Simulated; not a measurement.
Values are calculated unless marked as measured or tabulated.
The nuclear charge of the neptunium ion Np2+ is varied continuously with 91 electrons held in [Rn] 5f5. Level of theory: scalar-relativistic Kohn-Sham, PBEsol, spin-unpolarised, spherical densities, finite nucleus; Fermi nuclear charge, rms radius 5.7436 fm (a radial shooting solver on a logarithmic mesh with Libxc functionals). By the Hellmann-Feynman theorem dE/dZ = E(electron-nucleus)/Z, the electronic potential at the nucleus (averaged over a nucleus of fixed radius). The scalar-relativistic energy here is not variational (the density holds large components alone), so the two differ by a part that grows with Z.

| Z | E (hartree) | E(electron-nucleus)/Z (hartree) | HOMO | e(HOMO) (eV) | <r> HOMO (bohr) |
|---|---|---|---|---|---|
| 92.5 | -28345.9095 | -775.914 | 5f | -8.450 | 1.582 |
| 92.6 | -28424.5813 | -777.332 | 5f | -9.551 | 1.551 |
| 92.7 | -28503.3993 | -778.751 | 5f | -10.694 | 1.524 |
| 92.8 | -28582.3638 | -780.170 | 5f | -11.875 | 1.498 |
| 92.9 | -28661.4748 | -781.591 | 5f | -13.091 | 1.475 |
| 93 | -28740.7325 | -783.013 | 5f | -14.342 | 1.453 |
| 93.1 | -28820.1370 | -784.435 | 5f | -15.624 | 1.432 |
| 93.2 | -28899.6884 | -785.859 | 5f | -16.936 | 1.413 |
| 93.3 | -28979.3869 | -787.285 | 5f | -18.277 | 1.395 |
| 93.4 | -29059.2327 | -788.711 | 5f | -19.645 | 1.378 |
| 93.5 | -29139.2258 | -790.139 | 5f | -21.041 | 1.362 |
| 93.6 | -29219.3664 | -791.569 | 5f | -22.461 | 1.346 |
| 93.7 | -29299.6548 | -793.000 | 5f | -23.907 | 1.331 |
| 93.8 | -29380.0910 | -794.432 | 5f | -25.377 | 1.317 |
| 93.9 | -29460.6753 | -795.866 | 5f | -26.870 | 1.304 |
| 94 | -29541.4078 | -797.302 | 5f | -28.386 | 1.291 |

The central difference of E at Z = 93 is -793.311 hartree, to compare with the third column; the second derivative is -14.7 hartree.

Cost: 16 timed runs behind this took 0.14 to 0.17 s of wall time each (median 0.14 s), on one thread (processor not recorded).
